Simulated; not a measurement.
Single points on Au(NCMe)(SH) (C2H4AuNS).

```yaml
crystal:
  periodic: [false, false, false]
  atoms:
    - {symbol: Au, position_ang: [0.097365, 0.049126, -2.238948]}
    - {symbol: N, position_ang: [0.118738, 0.048236, -0.227581]}
    - {symbol: C, position_ang: [0.128229, 0.050235, 0.941705]}
    - {symbol: C, position_ang: [0.145122, 0.057198, 2.391996]}
    - {symbol: H, position_ang: [1.054807, 0.573562, 2.759252]}
    - {symbol: H, position_ang: [0.143985, -0.980126, 2.783684]}
    - {symbol: H, position_ang: [-0.745812, 0.587265, 2.785245]}
    - {symbol: S, position_ang: [0.146071, 0.086267, -4.511850]}
    - {symbol: H, position_ang: [-1.088517, -0.471763, -4.683512]}
basis:
  gaussian: {orbitals: def2-TZVPD, initial_orbitals: start.molden}
hamiltonian: {xc: pbe, dispersion: d4}
scf: {omitted_lower_state_checks: [starts]}
output: {orbitals: {seedname: orbitals}}
```

The file start.molden holds the orbitals of an earlier run on this structure, at another level or in another basis.

```sh
$ dft run in.yaml --threads 4 --pin off --events-out ev --progress --plain --max-ram 3916MiB
```

Output, abridged:

```
Functional definition: PBE
1392 factors; their error is unknown
mean field evaluation 1: about -18152.9698 eV, gradient 1.3e1 eV
mean field evaluation 2: about -18153.1858 eV, gradient 2.8e-1 eV
mean field evaluation 4: about -18153.1615 eV, gradient 1.2e-3 eV
mean field -18153.16154829 eV, -667.1163822447 hartree, gradient 7.9e-6 eV, S^2 0.000000; 0 other end points of the search recorded, 0 dependent functions left out
reference -18153.16160932 eV, -667.1163844876 hartree; 29, 29 occupied and 207, 207 virtual orbitals, 1392 factors
Total energy: -18153.35408888 eV, -667.1234579809 hartree
Checks for a lower state left out: starts
```

Hardware: 4 threads of INTEL XEON PLATINUM 8581C on a shared host. Wall time 1.6 s.

Geometry: PBE-D4/def2-SVP.

In the def2 sets Au takes a core potential; there is no spin–orbit coupling.

Hardware: 4 threads of Intel Xeon Platinum 8581C. The machine was shared, and the program was a development build.
